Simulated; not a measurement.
Reactions of CH7InOSi (`[OH][InH][CH2][SiH3]`).

Isolated molecules relaxed with PBE0-D4/def2-TZVP; ΔE leaves out vibrations. CCSD(T)/CBS adds triple-zeta CCSD(T) − MP2 to the extrapolated MP2 energy (def2 sets, frozen cores). This one scheme is used for every species. Double bonds are as drawn, so ΔE can hold a change between cis and trans. Functionals use def2-TZVPP. Elements past krypton have def2 core potentials. For Ga, Ge, In, Se, Sn outer-core shells are correlated without core-valence functions, which leaves a few kJ/mol of doubt a bond. Scalar relativity is left out up to krypton. One conformer a species, not always the lowest.

```json
{"reaction": "`[OH][InH][CH2][SiH3]` + `[OH][SnH2][OH]` → `[SiH3][CH2][InH2]` + `[OH][SnH]([OH])[OH]`", "CCSD(T)/CBS(def2) (kJ/mol)": "13"}
{"reaction": "`[OH][InH][CH2][SiH3]` + `CNC` → `C[N](C)[InH][OH]` + `C[SiH3]`", "CCSD(T)/CBS(def2) (kJ/mol)": "-20"}
{"reaction": "`[OH][InH][CH2][SiH3]` + `[CH3][SnH2][SeH]` → `[CH3][InH][CH2][SiH3]` + `[OH][SnH2][SeH]`", "CCSD(T)/CBS(def2) (kJ/mol)": "29"}
{"reaction": "`[OH][InH][CH2][SiH3]` + HCl → `[OH][InH][Cl]` + `C[SiH3]`", "CCSD(T)/CBS(def2) (kJ/mol)": "-128"}
{"reaction": "`[OH][InH][CH2][SiH3]` + `CNCF` → `FCN[SiH3]` + `C[CH2][InH][OH]`", "CCSD(T)/CBS(def2) (kJ/mol)": "-45"}
{"reaction": "`[OH][InH][CH2][SiH3]` + `CB(N)S` → `[OH][InH][SH]` + `CB(N)C[SiH3]`", "CCSD(T)/CBS(def2) (kJ/mol)": "-45"}
{"reaction": "`[OH][InH][CH2][SiH3]` + `C/N=C/Cl` → `[SiH3]/N=C/Cl` + `C[CH2][InH][OH]`", "CCSD(T)/CBS(def2) (kJ/mol)": "?"}
{"reaction": "`[OH][InH][CH2][SiH3]` + `C[NH][GaH2]` → `C[NH][InH][OH]` + `[SiH3][CH2][GaH2]`", "CCSD(T)/CBS(def2) (kJ/mol)": "40"}
{"reaction": "`[OH][InH][CH2][SiH3]` + `[SiH3][SeH]` → `[SiH3]C[Se][SiH3]` + `[OH][InH2]`", "CCSD(T)/CBS(def2) (kJ/mol)": "?"}
{"reaction": "`[OH][InH][CH2][SiH3]` + `[OH][GeH2][F]` → `[OH][InH][OH]` + `[F][GeH2][CH2][SiH3]`", "CCSD(T)/CBS(def2) (kJ/mol)": "?"}
```

**Question.** Fill in the missing values. (An estimate is asked.)

**Answer.** The calculation gave: `[OH][InH][CH2][SiH3]` + `C/N=C/Cl` → `[SiH3]/N=C/Cl` + `C[CH2][InH][OH]`: -38.4 kJ/mol; `[OH][InH][CH2][SiH3]` + `[SiH3][SeH]` → `[SiH3]C[Se][SiH3]` + `[OH][InH2]`: +48.7 kJ/mol; `[OH][InH][CH2][SiH3]` + `[OH][GeH2][F]` → `[OH][InH][OH]` + `[F][GeH2][CH2][SiH3]`: +0.2 kJ/mol.

Largest T1 diagnostic: 0.017, for `[OH][InH][OH]`.

Wall-clock times of runs on species here (2 to 15 atoms): PBE0-D4/def2-TZVPP single point (29 runs), 0.2 to 4.9 s each on 2 to 4 threads, plus one NVIDIA H100 GPU for one of the runs; PBE0-D4/def2-TZVP relaxation (29 runs), 0.65 s to 2.1 min each on 2 to 4 threads, plus one NVIDIA H100 GPU for one of the runs; CCSD(T)/def2-TZVPP single point (29 runs), 0.25 s to 6.9 min each on 2 to 4 threads, plus one NVIDIA H100 GPU for 3 of the runs; PBE0-D4/def2-TZVP vibrational analysis (24 runs), 1.5 s to 4.4 min each on 2 to 4 threads, plus one NVIDIA H100 GPU for one of the runs. They ran on various AMD EPYC, Arm Neoverse and Intel Xeon processors (where recorded). Some hosts and some GPUs were shared, so the times are rough. The program was a development build.
